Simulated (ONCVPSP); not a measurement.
**U: variants of one ONCV potential**

Base potential:

- Element: uranium
- Generator: ONCVPSP 4.0.1
- Type: optimised norm-conserving Vanderbilt (ONCV)
- Functional: LDA (Perdew-Zunger)
- Relativity: scalar-relativistic
- Frozen core: [Xe] 4f14 5d10
- Valence charge: 14
- Reference configuration: 5f3 6s2 6p6 6d1 7s1.5 (charge +0.5)
- Partial waves: 6s+7s: rc 2.30 bohr, ncon 4, nbas 8, qcut 5.5 1/bohr, 3 projectors, debl 0.8 Ha; 6p: rc 1.85 bohr, ncon 3, nbas 7, qcut 5.3 1/bohr, 2 projectors, debl 0.8 Ha; 6d: rc 4.00 bohr, ncon 4, nbas 9, qcut 4.6 1/bohr, 3 projectors, debl 1.8 Ha; 5f: rc 1.40 bohr, ncon 3, nbas 7, qcut 7.5 1/bohr, local
- Local potential: the f channel
- Core correction: Teter function fitted to the true core (icmod 2), fcfact 0.2

In the p channel the program set the typed energies aside and used -0.967, 0.250 Ha.

All-electron outer shells of the reference configuration (LDA (Perdew-Zunger), scalar-relativistic, ld1.x):

```json
{"shell": "5d", "level (eV)": "-101.93", "outermost node (bohr)": "0.43", "outermost maximum (bohr)": "0.80"}
{"shell": "6s", "level (eV)": "-51.03", "outermost node (bohr)": "0.78", "outermost maximum (bohr)": "1.35"}
{"shell": "6p", "level (eV)": "-26.31", "outermost node (bohr)": "0.89", "outermost maximum (bohr)": "1.61"}
{"shell": "7s", "level (eV)": "-6.91", "outermost node (bohr)": "1.75", "outermost maximum (bohr)": "3.37"}
{"shell": "5f", "level (eV)": "-6.41", "outermost node (bohr)": "0.44", "outermost maximum (bohr)": "1.07"}
{"shell": "6d", "level (eV)": "-5.18", "outermost node (bohr)": "1.07", "outermost maximum (bohr)": "2.41"}
```

Cutoffs, loose and tight: the cutoffs (Ha) at which the residual kinetic energy of the hardest occupied pseudo-wave falls to 1 and 0.1 mHa per electron. They do not see the model core or the augmentation charge, which bear on the density cutoff. Test errors are all-electron minus pseudo excitation energies from the reference, over the configurations 5f3 6s2 6p6 6d1 7s2; 5f3 6s2 6p6 6d1 7s1; 5f3 6s2 6p6 6d1 7s0; 5f4 6s2 6p6 6d0 7s1. A dash means not determined; rows that change the core or the reference have their own tests.

| change | outcome | bound ghosts | GHOST(+) flags above zero | largest test error (meV) |
| --- | --- | --- | --- | --- |
| base | generated, projector energies reset by the program | none | s, p, d | -67 |
| functional PBEsol | generated, projector energies reset by the program | none | s, p, d | -69 |
| core correction Teter function, fcfact 3.75, rcfact 1.45 | generated, projector energies reset by the program | none | s, p, d | -66 |
| p: rc 2.02 | generated, projector energies reset by the program | none | s, p, d | -63 |
| f: nproj 1; local potential polynomial inside 1.35 bohr (lpopt 1, dvloc0 0 Ha) | generated, projector energies reset by the program | none | s, p | -59 |

Q: What comes out with this change to the base: reference 5f3 6s2 6p6 6d1; wave 6s+7s: rc 2.30 bohr, ncon 4, nbas 8, qcut 5.5 1/bohr, 3 projectors, debl 0.8 Ha becomes 6s: rc 2.30 bohr, ncon 4, nbas 8, qcut 5.5 1/bohr, 3 projectors, debl 0.8 Ha?

A: outcome: generated, projector energies reset by the program; bound ghosts: none; GHOST(+) flags above zero: s, p, d; largest test error (meV): -13 over the solved tests; 1 of 4 tests not solved or not reliable.

Q: What comes out with this change to the base: all radii but the core radius scaled by about 1.29 (s 2.96, p 2.38, d 5.16, f 1.80 bohr)?

A: outcome: failed: ERROR pspot: first pseudo wave function has node, program will stop. Cause: the optimised pseudo-wave of the first projector has a node, so the radial equation cannot be inverted for a potential.

Cost: 7 timed runs behind this (1 unconverged or failed) lasted 1.5 to 5.4 s of wall time each (median 5 s), on one thread (processor not recorded).
